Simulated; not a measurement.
Pd II, configuration [Kr] 4d(up 5, down 4).

Calculated with a radial shooting solver on a logarithmic mesh with Libxc functionals: scalar-relativistic Kohn-Sham, BLYP, spin-polarised, spherical densities, finite nucleus; Fermi nuclear charge, rms radius 4.5318 fm.

Energy parts (eV):
total: -137309.610
kinetic: 142425.578
electron-nucleus: -331278.595
Hartree: 55465.426
exchange-correlation: -3922.019

Orbitals (lengths in bohr, moments of r in powers of bohr; r(90%) holds 90 % of the orbital's charge):
orbital  occ.  eigenvalue (eV)  r(90%)      <r>      <r^4>     <r^2>
1s down     1        -24180.81  0.0571  0.03185  4.882e-06  0.001371
1s up       1        -24180.81  0.0571  0.03185  4.882e-06  0.001371
2s up       1        -3540.272   0.214   0.1383  0.0008748   0.02256
2s down     1        -3540.109   0.214   0.1383  0.0008748   0.02256
2p up       3        -3175.625   0.196   0.1206  0.0006268   0.01777
2p down     3        -3175.501   0.196   0.1206  0.0006267   0.01776
3s up       1        -647.3235   0.559   0.3794    0.04167    0.1647
3s down     1        -647.2403   0.559   0.3794    0.04166    0.1647
3p up       3        -527.4926   0.571   0.3788    0.04482    0.1667
3p down     3        -527.3980   0.570   0.3788    0.04479    0.1667
3d up       5        -337.0455   0.567   0.3577    0.04395    0.1527
3d down     5        -336.8986   0.567   0.3577    0.04391    0.1527
4s up       1         -96.9611    1.37   0.9448      1.550     1.012
4s down     1         -96.2845    1.37   0.9443      1.548     1.011
4p up       3         -62.7313    1.54    1.040      2.452     1.240
4p down     3         -62.0314    1.54    1.039      2.457     1.240
4d up       5         -14.8628    2.36    1.461      14.49     2.619
4d down     4         -14.2227    2.39    1.474      15.36     2.675

The highest occupied level is 4d down at -14.223 eV. Spin moment in Bohr magnetons: 1. The density falls to 0.001 e/bohr^3 at r = 3.69 bohr. The electron density at the nucleus is 1.36e+05 e/bohr^3 (large components only).

The calculation behind this took 0.19 s on one thread (processor not recorded).
